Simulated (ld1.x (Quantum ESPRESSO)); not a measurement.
# Logarithmic derivatives: neptunium (Np), TM

* Element: neptunium
* Generator: ld1.x (Quantum ESPRESSO) 7.5
* Type: norm-conserving Troullier–Martins (Kleinman–Bylander form)
* Functional: PBEsol
* Relativity: fully relativistic
* Frozen core: [Xe] 4f14 5d10
* Valence charge: 15
* Reference configuration: 5f4 6s2 6p6 6d1 7s0 7p0 (charge +2)
* Partial waves: 6s (bound): rc 2.35 bohr; 6p (bound): rc 1.85 bohr; 6d (bound): rc 2.20 bohr; 5f (bound): rc 1.30 bohr
* Local potential: all-electron potential smoothed inside 1.70 bohr (lloc = -1)
* Core correction: Bessel-smoothed model core inside 0.80 bohr

Open shells are filled in proportion to 2j + 1 (rel_dist='average').

The phase is arctan(r·u′/u) with u = r·R(r), unwrapped; energies in Ry, scanned from -7 to 5 Ry. A pole is an energy at which the radial function vanishes at the test radius. The pseudo phase is shifted by a multiple of π to meet the all-electron one at the reference energy, and phase errors are pseudo minus all-electron; the curves can meet again beyond the range given. Levels narrower than the energy grid can be missing from the lists of poles.

```
channel  radius (bohr)  reference energy (Ry)  poles, all-electron       poles, pseudo  unbroken range about the reference energy with phases within 0.05 rad  phase error 1 Ry above the reference energy (rad)
      s           2.55                  -4.63          -4.40, 4.09  -4.41, -3.78, 4.13                                                             below -4.0                                             -3.089
   p1/2           2.55                  -3.27                -2.83         -2.84, 3.07                                                             below -0.3                                             -0.002
   p3/2           2.55                  -2.56                -1.77         -1.78, 1.66                                                             below -0.1                                             -0.004
   d3/2           2.55                  -1.08                 0.79                0.68                                                              below 1.8                                             -0.007
   d5/2           2.55                  -1.03                 1.02          0.85, 4.75                                                              below 1.6                                             -0.009
   f5/2           2.55                  -1.32          -1.09, 4.90               -1.09                                                              below 1.2                                             +0.002
   f7/2           2.55                  -1.24          -0.99, 4.99               -0.99                                                              below 1.3                                             +0.002
```

An occupied level of the Bessel-basis test differs from the generator's by 0.09 Ry, so cutoffs and ghosts were not judged.

Phases in the d3/2 channel:

```tsv
E (Ry)	all-electron	pseudo
-7.00	1.402	1.401
-6.48	1.393	1.392
-5.96	1.382	1.381
-5.44	1.369	1.368
-4.92	1.353	1.352
-4.40	1.333	1.331
-3.88	1.305	1.304
-3.36	1.266	1.264
-2.84	1.205	1.203
-2.32	1.095	1.091
-1.80	0.832	0.828
-1.28	-0.024	-0.025
-0.76	-1.038	-1.040
-0.24	-1.363	-1.368
0.28	-1.495	-1.505
0.80	-1.572	-1.588
1.32	-1.627	-1.656
1.84	-1.675	-1.731
2.36	-1.726	-1.851
2.88	-1.787	-2.214
3.40	-1.876	-3.910
3.92	-2.035	-4.483
4.44	-2.420	-4.627
4.96	-3.386	-4.700
```

Time and hardware: the run behind this took 6.9 s on one thread (processor not recorded).
